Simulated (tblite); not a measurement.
A geometry optimisation, step by step.

Compound: C₉H₁₀.
SMILES with atom numbers: `[CH2:1]=[CH:2]/[CH:3]=[CH:4]/[C:5](=[CH2:6])[C:7]#[C:8][CH3:9]` (hydrogens: H10, H11 on C1; H12 on C2; H13 on C3; H14 on C4; H15, H16 on C6; H17, H18, H19 on C9)

Computed with GFN2-xTB (tblite), gas phase: L-BFGS steps from a force-field or distance-geometry start until the largest atomic force falls under 0.01 eV/Å. 4 of its 63 geometries are shown.

Step 0: E = -659.2506 eV, largest atomic force 0.875 eV/Å
```
atom  x, y, z in Å  |  force x, y, z in eV/Å
C1     -1.866    3.095   -0.879   -0.575   0.154  -0.329
C2     -1.942    1.784   -1.113    0.684  -0.115   0.527
C3     -0.984    0.837   -0.537   -0.586   0.556  -0.337
C4     -1.059   -0.475   -0.777    0.365  -0.468   0.319
C5     -0.149   -1.490   -0.232   -0.211   0.086  -0.291
C6     -0.319   -2.787   -0.540    0.270  -0.052   0.258
C7      0.941   -1.115    0.604    0.445   0.380   0.427
C8      1.864   -0.806    1.325   -0.325  -0.113  -0.243
C9      2.978   -0.440    2.189   -0.357   0.163   0.117
H10    -1.109    3.540   -0.250   -0.083  -0.094  -0.119
H11    -2.608    3.766   -1.322    0.435  -0.184   0.275
H12    -2.734    1.387   -1.735    0.130  -0.041   0.041
H13    -0.214    1.254    0.100   -0.034  -0.089  -0.071
H14    -1.852   -0.863   -1.407    0.094   0.011   0.035
H15     0.357   -3.535   -0.146   -0.143   0.069  -0.096
H16    -1.123   -3.132   -1.163   -0.054   0.018  -0.058
H17     3.525   -1.320    2.521   -0.047  -0.122  -0.045
H18     3.670    0.215    1.661   -0.037   0.019  -0.078
H19     2.614    0.094    3.083    0.030  -0.179  -0.333
```

Step 21: E = -659.3022 eV, largest atomic force 0.024 eV/Å
```
atom  x, y, z in Å  |  force x, y, z in eV/Å
C1     -1.869    3.090   -0.873    0.008   0.007  -0.001
C2     -1.914    1.778   -1.086    0.005   0.002   0.002
C3     -0.979    0.836   -0.529    0.001  -0.016  -0.005
C4     -1.054   -0.482   -0.767    0.001  -0.013   0.004
C5     -0.150   -1.485   -0.239   -0.001  -0.003   0.002
C6     -0.306   -2.787   -0.527    0.011   0.002   0.002
C7      0.920   -1.071    0.600   -0.006  -0.022  -0.007
C8      1.842   -0.778    1.314   -0.005   0.000  -0.010
C9      2.951   -0.429    2.173   -0.017   0.005  -0.005
H10    -1.107    3.534   -0.254    0.012   0.009   0.014
H11    -2.587    3.762   -1.309   -0.003   0.018   0.003
H12    -2.690    1.360   -1.715   -0.005   0.004   0.000
H13    -0.193    1.227    0.104   -0.008   0.002  -0.006
H14    -1.846   -0.863   -1.401    0.004  -0.007   0.001
H15     0.364   -3.534   -0.136   -0.009  -0.006  -0.007
H16    -1.107   -3.129   -1.161    0.018   0.003   0.016
H17     3.476   -1.333    2.485    0.002   0.015  -0.002
H18     3.648    0.220    1.642   -0.006  -0.003  -0.003
H19     2.590    0.093    3.059   -0.002   0.005   0.002
```

Step 41: E = -659.3062 eV, largest atomic force 0.027 eV/Å
```
atom  x, y, z in Å  |  force x, y, z in eV/Å
C1     -1.798    3.084   -0.822    0.005  -0.004  -0.002
C2     -1.887    1.780   -1.069   -0.010  -0.006  -0.008
C3     -0.980    0.798   -0.537    0.014  -0.006  -0.001
C4     -1.076   -0.517   -0.782    0.015  -0.006  -0.003
C5     -0.169   -1.518   -0.255    0.011  -0.012   0.017
C6     -0.305   -2.824   -0.535   -0.007  -0.001  -0.002
C7      0.894   -1.089    0.585    0.025  -0.002   0.011
C8      1.808   -0.765    1.298   -0.013   0.007  -0.005
C9      2.905   -0.366    2.150   -0.004   0.002  -0.010
H10    -1.019    3.486   -0.194   -0.004   0.004   0.003
H11    -2.495    3.792   -1.236    0.011   0.007   0.006
H12    -2.679    1.406   -1.706   -0.016  -0.016  -0.006
H13    -0.179    1.163    0.093    0.006   0.013   0.017
H14    -1.870   -0.895   -1.414   -0.009   0.010   0.001
H15     0.376   -3.556   -0.137   -0.016  -0.002  -0.012
H16    -1.100   -3.183   -1.166    0.000   0.004  -0.003
H17     3.459   -1.244    2.482   -0.014   0.018  -0.001
H18     3.580    0.291    1.601   -0.003   0.000   0.016
H19     2.526    0.167    3.023    0.009  -0.010  -0.017
```

Step 62: E = -659.3075 eV, largest atomic force 0.008 eV/Å
```
atom  x, y, z in Å  |  force x, y, z in eV/Å
C1     -1.774    3.075   -0.807    0.000  -0.001  -0.006
C2     -1.875    1.772   -1.060    0.000   0.000   0.006
C3     -0.970    0.786   -0.530    0.004   0.007   0.000
C4     -1.070   -0.527   -0.781   -0.002   0.004   0.004
C5     -0.168   -1.536   -0.258    0.000   0.003  -0.002
C6     -0.320   -2.838   -0.546    0.002   0.001  -0.003
C7      0.898   -1.109    0.579   -0.002  -0.005  -0.001
C8      1.802   -0.753    1.288    0.002  -0.002   0.006
C9      2.890   -0.334    2.143   -0.001  -0.003  -0.003
H10    -0.991    3.467   -0.179   -0.005  -0.002  -0.003
H11    -2.465    3.792   -1.217    0.000   0.000   0.002
H12    -2.671    1.403   -1.694    0.006   0.001   0.003
H13    -0.170    1.147    0.104    0.001   0.004   0.002
H14    -1.867   -0.897   -1.414    0.003   0.001   0.000
H15     0.349   -3.586   -0.158    0.003   0.000   0.003
H16    -1.122   -3.178   -1.180   -0.003  -0.007   0.000
H17     3.453   -1.202    2.485    0.000   0.003   0.003
H18     3.561    0.328    1.595   -0.005   0.001  -0.002
H19     2.500    0.200    3.010   -0.002  -0.003  -0.007
```

Question: Summarise the path.

Answer: The energy falls by 0.0569 eV from step 0 to step 62; nine tenths of that is first reached at step 18. It falls at every step. The largest force goes from 0.875 to 0.008 eV/Å. Among the bonds C2–C3 changes most, from 1.465 to 1.439 Å; the atoms move by 0.109 Å rms after alignment.

The cost below is that of the whole relaxation. Hardware: one thread, Arm Neoverse N1 (aarch64), shared host. Cost: 0.64 s wall.
